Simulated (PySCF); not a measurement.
From one molecule to another.

First species: C8H11P.
InChI=1S/C8H11P/c1-6-4-9-5-7(2)8(6)3/h4-5H,1-3H3

Second species: Cu(AsH3)(SMe), CH6AsCuS (singlet state).
SMILES: `C[S][Cu]<-[AsH3]`

Levels: B3LYP/def2-SVPD for dipole moment, HOMO energy, LUMO energy, HOMO–LUMO gap, static isotropic polarisability and electronic spatial extent ⟨r²⟩ about the centre of nuclear charge; TDDFT B3LYP/def2-SVPD for lowest singlet excitation; TDA B3LYP/def2-SVPD for lowest triplet excitation (Tamm–Dancoff); PBE0-D3(BJ)/def2-SVP for rotational constant A and rotational constant C. Geometries: PBE0-D3(BJ)/def2-SVP. All species are isolated and taken at one optimised geometry, non-relativistic unless stated. Electronic properties by PySCF.

| property | column X | column Y |
| --- | --- | --- |
| dipole moment | 6.77 D | 2.56 D |
| HOMO energy | -5.16 eV | -6.42 eV |
| LUMO energy | -1.30 eV | -1.35 eV |
| HOMO–LUMO gap | 3.86 eV | 5.07 eV |
| lowest singlet excitation | 3.03 eV | 4.59 eV |
| lowest triplet excitation (Tamm–Dancoff) | 2.98 eV | 3.15 eV |
| static isotropic polarisability | 100.5 au | 121.9 au |
| electronic spatial extent ⟨r²⟩ about the centre of nuclear charge | 1430 bohr² | 1464 bohr² |
| rotational constant A | 11.931 GHz | 1.691 GHz |
| rotational constant C | 0.728 GHz | 0.798 GHz |

Q: Which column belongs to which species?

A: Column X is the second species and column Y the first. The first has 20 atoms and 74 electrons, the second 10 and 90.

Q: How does each property change from the first species to the second?

A: dipole moment +4.21 D; HOMO energy +1.26 eV; LUMO energy +0.05 eV; HOMO–LUMO gap -1.21 eV; lowest singlet excitation -1.56 eV; lowest triplet excitation (Tamm–Dancoff) -0.17 eV; static isotropic polarisability -21.4 au; electronic spatial extent ⟨r²⟩ about the centre of nuclear charge -34 bohr²; rotational constant A +10.240 GHz; rotational constant C -0.070 GHz.

On the first: The vertical singlet–triplet gap S1 − T1 is 1.44 eV (TDDFT singlet less Tamm–Dancoff triplet; S1: HOMO−1→LUMO, weight 0.54, beside HOMO→LUMO+1, weight 0.46; T1: HOMO→LUMO, weight 0.94). The polarisability is 18.07 Å³ as a volume (1 au = 0.148185 Å³), or 1.65 au for each of the 74 electrons.

On the second: 1 of the 15 computed singlets lies in the visible range (750 to 380 nm, 1.65 to 3.26 eV), with an oscillator strength of 0.000. The vertical singlet–triplet gap S1 − T1 is 0.05 eV (TDDFT singlet less Tamm–Dancoff triplet; S1: HOMO→LUMO, weight 0.99; T1: HOMO→LUMO, weight 0.98). Relativistic effects, spin–orbit coupling among them, are left out although an element past zinc is present.

Wall-clock times with 10 to 20 atoms in the input: PBE0-D3(BJ)/def2-SVP geometry optimisation (2 runs), 63 to 74 s each; TDDFT B3LYP/def2-SVPD (2 runs), 33 s to 4.8 min each. They ran on one thread of Arm Neoverse V1 or Intel Xeon 6975P-C. Each time covers all that its run computed. The hosts were shared with other jobs.
